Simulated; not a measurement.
Start from `NBNC=O` and change one atom or group to get `O=C[NH][GeH3]`.

PBE0-D4/def2-TZVP geometries, multiplicity 1. Each molecule was computed in one conformer, which needn't be the lowest.

Scalar relativity is left out up to krypton.

| property | `NBNC=O` |
| --- | --- |
| ideal-gas entropy at 298 K and 1 bar (rigid rotor, harmonic PBE0-D4/def2-TZVP) / J/(mol·K) | 312 |
| size of the dipole moment (B3LYP/def2-TZVPP) / D | 4.97 |
| HOMO–LUMO gap (B3LYP/def2-TZVPP) / eV | 6.84 |
| LUMO energy (PBE0/def2-TZVPP) / eV | -0.16 |
| size of the dipole moment (PBE/def2-TZVPP) / D | 4.93 |
| HOMO energy (PBE0/def2-TZVPP) / eV | -7.50 |

Give the same properties after the change, and the shifts. (Estimate.)

Computed: 
```csv
property,`O=C[NH][GeH3]`,shift
"ideal-gas entropy at 298 K and 1 bar (rigid rotor, harmonic PBE0-D4/def2-TZVP) / J/(mol·K)",319,7
size of the dipole moment (B3LYP/def2-TZVPP) / D,3.45,-1.52
HOMO–LUMO gap (B3LYP/def2-TZVPP) / eV,7.45,0.61
LUMO energy (PBE0/def2-TZVPP) / eV,0.31,0.47
size of the dipole moment (PBE/def2-TZVPP) / D,3.31,-1.62
HOMO energy (PBE0/def2-TZVPP) / eV,-7.66,-0.16
```

With PBE0 the HOMO falls by 0.16 eV and the LUMO rises by 0.47 eV, so the gap widens by about 0.63 eV. PBE moves the HOMO by -0.22 eV and ωB97M-V by -0.14 eV. The zero-point energy changes by -47.0 kJ/mol with -3 modes. Dipoles are sizes alone; their direction can turn.

B3LYP here is the variant with VWN-RPA as its local correlation; programs differ in this.

Positive LUMOs are unbound, so they and the gaps depend on the basis.

Wall-clock times of runs on species here (9 to 10 atoms): PBE0-D4/def2-TZVPP single point (2 runs), 1.7 to 5.5 s each; wB97M-V/def2-TZVPP single point (2 runs), 7 to 24 s each; B97M-V/def2-TZVPP single point (2 runs), 11 to 20 s each; PBE0-D4/def2-TZVP relaxation (2 runs), 15 to 46 s each; PBE0-D4/def2-TZVP vibrational analysis (2 runs), 2.8 to 4.6 min each. They ran on 2 to 4 threads of Arm Neoverse N1 or Arm Neoverse V2 (where recorded). Some hosts were shared with other jobs. The program was a development build.
